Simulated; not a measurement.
All-electron atom: Lu II in [Xe] 4f14 6s1 5f1 (not the ground configuration).

All-electron calculation, Dirac Kohn-Sham, PBE, spin-unpolarised, spherical densities, finite nucleus; open shells fill j = l - 1/2 first; Fermi nuclear charge, rms radius 5.37 fm. Program: a radial shooting solver on a logarithmic mesh with Libxc functionals.

Energy parts (eV):
| part | energy |
|---|---|
| total | -396704.33 |
| kinetic | 442060.91 |
| electron-nucleus | -985488.55 |
| Hartree | 154933.40 |
| exchange-correlation | -8210.09 |

Orbitals (lengths in bohr, moments of r in powers of bohr; r(90%) holds 90 % of the orbital's charge):
orbital,occ.,eigenvalue (eV),r(90%)
1s1/2,2,-63157.17,0.0351
2s1/2,2,-10755.91,0.127
2p1/2,2,-10268.31,0.112
2p3/2,4,-9150.830,0.122
3s1/2,2,-2447.832,0.312
3p1/2,2,-2231.771,0.304
3p3/2,4,-1993.414,0.324
3d3/2,4,-1626.135,0.296
3d5/2,6,-1574.093,0.301
4s1/2,2,-498.0851,0.687
4p1/2,2,-410.0462,0.706
4p3/2,4,-355.8355,0.754
4d3/2,4,-210.9873,0.814
4d5/2,6,-201.0925,0.831
5s1/2,2,-74.5078,1.69
5p1/2,2,-50.0565,1.91
5p3/2,4,-43.0500,2.07
4f5/2,6,-23.9876,1.22
4f7/2,8,-22.4616,1.25
6s1/2,1,-14.0046,4.47
5d3/2,0,-13.3927,3.38
5d5/2,0,-12.8839,3.48
6p1/2,0,-9.4303,5.51
6p3/2,0,-8.6624,5.89
5f5/2,1,-2.5094,12.0
5f7/2,0,-2.5073,12.0

The highest occupied level is 5f5/2 at -2.509 eV. The configuration is held as typed, so some empty levels lie below it. Summed over all electrons, <r^2> = 118.8 bohr^2, which gives a Langevin (diamagnetic) susceptibility term of -94.1 x 10^-6 cm^3/mol. The density falls to 0.001 e/bohr^3 at r = 4.27 bohr. The electron density at the nucleus is 1.111e+06 e/bohr^3.

Time and hardware: the run behind this took 0.19 s of wall time on one thread (processor not recorded).
